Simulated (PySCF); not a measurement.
Isomers of C5H12OSSi2.

All values: PBE0/pcSseg-1 (PySCF) at GFN2-xTB geometries, gas phase, one conformer each.

Question: Rank by the lowest IAO charge on any atom, highest value first.
A. `[CH3:1][CH:2]([CH3:3])[O:4][Si@@H:5]([SH:6])[C:7]#[C:8][SiH3:9]` with C1–C2–O4–Si5 86°, C2–O4–Si5–S6 -176°, O4–Si5–S6–H 9°
B. `[CH2:1]=[C:2]([CH2:3][SiH3:4])[SiH2:5][O:6][C:7]([CH3:8])=[S:9]` with C1–C2–C3–Si4 -9°, C1–C2–Si5–O6 0°, C2–Si5–O6–C7 180°, Si5–O6–C7–C8 180°
C. `[CH3:1][Si:2]([CH3:3])([CH3:4])[O:5][C:6]([SiH3:7])=[C:8]=[S:9]` with Si2–O5–C6–Si7 -179°
D. `[CH3:1][SiH2:2][CH2:3][C:4]#[C:5][Si@@H:6]([OH:7])[S:8][CH3:9]` with C1–Si2–C3–C4 60°, C5–Si6–O7–H 86°, C5–Si6–S8–C9 57°
E. `[CH2:1]=[CH:2][SiH2:3][S:4][C@@:5]([CH3:6])([SiH3:7])[CH:8]=[O:9]` with C1–C2–Si3–S4 89°, C2–Si3–S4–C5 38°, Si3–S4–C5–C6 63°, S4–C5–C8–O9 149°
F. `[CH3:1][C:2](=[O:3])[C@@H:4]1[CH2:5][C@:6]1([SiH3:7])[S:8][SiH3:9]` with C1–C2–C4–C5 -163°, C5–C6–S8–Si9 18°

Answer: E (-0.433 e), F (-0.474 e), B (-0.541 e), A (-0.647 e), C (-0.742 e), D (-0.781 e).

Question: Rank by the highest Hirshfeld charge on any atom, highest value first.
A. `[CH2:1]=[CH:2][SiH2:3][S:4][Si:5]([CH3:6])([CH3:7])[CH:8]=[O:9]` with C1–C2–Si3–S4 26°, C2–Si3–S4–Si5 58°, Si3–S4–Si5–C6 -101°, S4–Si5–C8–O9 -12°
B. `[CH2:1]=[CH:2][SiH2:3][S:4][C@@:5]([CH3:6])([SiH3:7])[CH:8]=[O:9]` with C1–C2–Si3–S4 89°, C2–Si3–S4–C5 38°, Si3–S4–C5–C6 63°, S4–C5–C8–O9 149°
C. `[CH3:1][Si:2]([CH3:3])([CH3:4])[O:5][C:6]([SiH3:7])=[C:8]=[S:9]` with Si2–O5–C6–Si7 -179°
D. `[CH3:1][SiH2:2][CH2:3][C:4]#[C:5][Si@@H:6]([OH:7])[S:8][CH3:9]` with C1–Si2–C3–C4 60°, C5–Si6–O7–H 86°, C5–Si6–S8–C9 57°
E. `[CH2:1]=[C:2]1[C@@H:3]([CH2:4][SiH3:5])[CH2:6][S:7][Si@@H:8]1[OH:9]` with C2–C3–C4–Si5 -166°, S7–Si8–O9–H -45°, C1–C2–C3–C4 102°, C2–C3–C6–S7 -47°, C3–C6–S7–Si8 27°, C6–S7–Si8–O9 119°
F. `[CH3:1][C:2](=[O:3])[C@@H:4]1[CH2:5][C@:6]1([SiH3:7])[S:8][SiH3:9]` with C1–C2–C4–C5 -163°, C5–C6–S8–Si9 18°

Answer: C (+0.464 e), D (+0.398 e), E (+0.380 e), A (+0.369 e), B (+0.316 e), F (+0.304 e).

Question: Rank by LUMO energy, lowest first.
A. `[SiH3:1][CH2:2]/[CH:3]=[CH:4]/[Si@H:5]1[O:6][CH2:7][CH2:8][S:9]1` with Si1–C2–C3–C4 -109°, C3–C4–Si5–O6 118°, C4–Si5–O6–C7 116°, Si5–O6–C7–C8 27°, O6–C7–C8–S9 -43°, C7–C8–S9–Si5 35°
B. `[CH3:1][Si:2]([CH3:3])([CH3:4])[O:5][C:6]([SiH3:7])=[C:8]=[S:9]` with Si2–O5–C6–Si7 -179°
C. `[CH2:1]=[CH:2][SiH2:3][S:4][Si:5]([CH3:6])([CH3:7])[CH:8]=[O:9]` with C1–C2–Si3–S4 26°, C2–Si3–S4–Si5 58°, Si3–S4–Si5–C6 -101°, S4–Si5–C8–O9 -12°
D. `[CH3:1][SiH2:2][CH2:3][C:4]#[C:5][Si@@H:6]([OH:7])[S:8][CH3:9]` with C1–Si2–C3–C4 60°, C5–Si6–O7–H 86°, C5–Si6–S8–C9 57°
E. `[CH2:1]=[C:2]([CH2:3][SiH3:4])[SiH2:5][O:6][C:7]([CH3:8])=[S:9]` with C1–C2–C3–Si4 -9°, C1–C2–Si5–O6 0°, C2–Si5–O6–C7 180°, Si5–O6–C7–C8 180°
F. `[SiH3:1][O:2][C@@H:3]1[CH2:4][C@@:5]12[CH2:6][C@H:7]2[S:8][SiH3:9]` with Si1–O2–C3–C4 -178°, C6–C7–S8–Si9 164°

Answer: B (-2.56 eV), C (-1.64 eV), E (-1.43 eV), A (-0.69 eV), D (-0.40 eV), F (0.27 eV).

All values together:

```csv
SMILES,μ (D),HOMO (eV),LUMO (eV),lowest IAO charge (e),highest IAO charge (e),lowest Hirshfeld charge (e),highest Hirshfeld charge (e)
C[Si](C)(C)OC([SiH3])=C=S,1.30,-6.02,-2.56,-0.742 (C),+1.272 (Si),-0.221 (C),+0.464 (Si)
CC(=O)[C@@H]1C[C@]1([SiH3])S[SiH3],2.69,-6.62,-0.62,-0.474 (C),+0.623 (Si),-0.215 (O),+0.304 (Si)
C=C[SiH2]S[C@@](C)([SiH3])C=O,0.89,-7.10,-1.29,-0.433 (C),+0.682 (Si),-0.226 (O),+0.316 (Si)
C=C[SiH2]S[Si](C)(C)C=O,3.24,-6.99,-1.64,-0.719 (C),+0.931 (Si),-0.213 (C),+0.369 (Si)
[SiH3]C/C=C/[Si@H]1OCCS1,1.30,-6.72,-0.69,-0.647 (O),+1.054 (Si),-0.236 (O),+0.381 (Si)
[SiH3]O[C@@H]1C[C@@]12C[C@H]2S[SiH3],1.35,-6.69,0.27,-0.627 (O),+0.867 (Si),-0.208 (O),+0.372 (Si)
CC(C)S[Si@H](O)C#C[SiH3],2.06,-6.89,-0.95,-0.778 (O),+1.087 (Si),-0.297 (O),+0.403 (Si)
C=C(C[SiH3])[SiH2]OC(C)=S,2.12,-6.67,-1.43,-0.541 (C),+0.962 (Si),-0.157 (C),+0.375 (Si)
C=C1[C@@H](C[SiH3])CS[Si@@H]1O,2.48,-6.89,-0.68,-0.778 (O),+1.035 (Si),-0.303 (O),+0.380 (Si)
CC(C)O[Si@@H](S)C#C[SiH3],2.99,-7.27,-0.95,-0.647 (O),+1.086 (Si),-0.210 (O),+0.407 (Si)
C[SiH2]CC#C[Si@@H](O)SC,2.85,-6.72,-0.40,-0.781 (O),+1.093 (Si),-0.300 (O),+0.398 (Si)
```

Conformers: `[CH3:1][Si:2]([CH3:3])([CH3:4])[O:5][C:6]([SiH3:7])=[C:8]=[S:9]` with Si2–O5–C6–Si7 -179°; `[CH3:1][C:2](=[O:3])[C@@H:4]1[CH2:5][C@:6]1([SiH3:7])[S:8][SiH3:9]` with C1–C2–C4–C5 -163°, C5–C6–S8–Si9 18°; `[CH2:1]=[CH:2][SiH2:3][S:4][C@@:5]([CH3:6])([SiH3:7])[CH:8]=[O:9]` with C1–C2–Si3–S4 89°, C2–Si3–S4–C5 38°, Si3–S4–C5–C6 63°, S4–C5–C8–O9 149°; `[CH2:1]=[CH:2][SiH2:3][S:4][Si:5]([CH3:6])([CH3:7])[CH:8]=[O:9]` with C1–C2–Si3–S4 26°, C2–Si3–S4–Si5 58°, Si3–S4–Si5–C6 -101°, S4–Si5–C8–O9 -12°; `[SiH3:1][CH2:2]/[CH:3]=[CH:4]/[Si@H:5]1[O:6][CH2:7][CH2:8][S:9]1` with Si1–C2–C3–C4 -109°, C3–C4–Si5–O6 118°, C4–Si5–O6–C7 116°, Si5–O6–C7–C8 27°, O6–C7–C8–S9 -43°, C7–C8–S9–Si5 35°; `[SiH3:1][O:2][C@@H:3]1[CH2:4][C@@:5]12[CH2:6][C@H:7]2[S:8][SiH3:9]` with Si1–O2–C3–C4 -178°, C6–C7–S8–Si9 164°; `[CH3:1][CH:2]([CH3:3])[S:4][Si@H:5]([OH:6])[C:7]#[C:8][SiH3:9]` with C1–C2–S4–Si5 -154°, C2–S4–Si5–O6 173°, S4–Si5–O6–H -34°; `[CH2:1]=[C:2]([CH2:3][SiH3:4])[SiH2:5][O:6][C:7]([CH3:8])=[S:9]` with C1–C2–C3–Si4 -9°, C1–C2–Si5–O6 0°, C2–Si5–O6–C7 180°, Si5–O6–C7–C8 180°; `[CH2:1]=[C:2]1[C@@H:3]([CH2:4][SiH3:5])[CH2:6][S:7][Si@@H:8]1[OH:9]` with C2–C3–C4–Si5 -166°, S7–Si8–O9–H -45°, C1–C2–C3–C4 102°, C2–C3–C6–S7 -47°, C3–C6–S7–Si8 27°, C6–S7–Si8–O9 119°; `[CH3:1][CH:2]([CH3:3])[O:4][Si@@H:5]([SH:6])[C:7]#[C:8][SiH3:9]` with C1–C2–O4–Si5 86°, C2–O4–Si5–S6 -176°, O4–Si5–S6–H 9°; `[CH3:1][SiH2:2][CH2:3][C:4]#[C:5][Si@@H:6]([OH:7])[S:8][CH3:9]` with C1–Si2–C3–C4 60°, C5–Si6–O7–H 86°, C5–Si6–S8–C9 57°.

Cost: 11 timed runs behind this (PBE0/pcSseg-1 NMR shielding; inputs of 21 atoms) needed 32 s to 3.4 min of wall time each (median 1.9 min), on one thread of various AMD EPYC, Arm Neoverse and Intel Xeon processors. The hosts were shared with other jobs.
